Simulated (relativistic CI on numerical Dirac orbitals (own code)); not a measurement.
## Cm³⁺ (5f7) in a crystal field

Calculated by Dirac-Coulomb-Breit CI, KLI orbitals optimised for each configuration, QED by a radiative potential, valence Slater integrals scaled by 0.75, one configuration in a parametric crystal field (own radial code).

Field parameters in Wybourne normalisation. The field is a parameter set, without covalency.

S and J are read from ⟨S²⟩ = S(S + 1) and ⟨J²⟩ = J(J + 1) of each level; they are not fictitious spins.

C2v, B20 = 1810, B22 = -140, B40 = -10, B42 = -1260, B44 = 810, B60 = -800, B62 = -790, B64 = -890, B66 = 770 cm⁻¹, the lowest 10 levels:

```
E (cm⁻¹)  Degeneracy     S     J
     0.0           2  3.27  3.50
    26.4           2  3.27  3.50
    42.9           2  3.27  3.50
    55.9           2  3.27  3.50
   15366           2  2.03  3.52
   15688           2  2.03  3.52
   15970           2  2.04  3.52
   16226           2  2.05  3.51
   18941           2  2.31  2.62
   19233           2  2.32  2.61
```

Principal g values of the ground doublet: 0.25, 0.33, 13.38.

D3h, B20 = 2910, B40 = -1390, B60 = -2100, B66 = 500 cm⁻¹, the lowest 10 levels:

```tsv
E (cm⁻¹)	Degeneracy	S	J
0.0	2	3.26	3.50
49.7	2	3.27	3.50
79.5	2	3.27	3.50
88.4	2	3.27	3.50
15153	2	2.04	3.52
15779	2	2.04	3.53
16044	2	2.02	3.51
16337	2	2.06	3.52
18815	2	2.30	2.59
19284	2	2.31	2.65
```

Principal g values of the ground doublet: 0.11, 0.11, 13.45.

The next free-ion level lies 15831 cm⁻¹ above the lowest; the field splits the ground level into components whose J stays near 7/2 as long as their spread is small against that gap.

Levels of this model without a field, named by their leading LS term (the scale mimics covalency, so terms lie below those of the real free ion): ⁸S°7/2 0, ⁴D°7/2 15831, ⁶P°5/2 19273, ⁶I°7/2 20093, ⁶I°9/2 21320, ⁶P°3/2 21421, ⁶I°17/2 22794, ⁶I°11/2 23339 cm⁻¹.
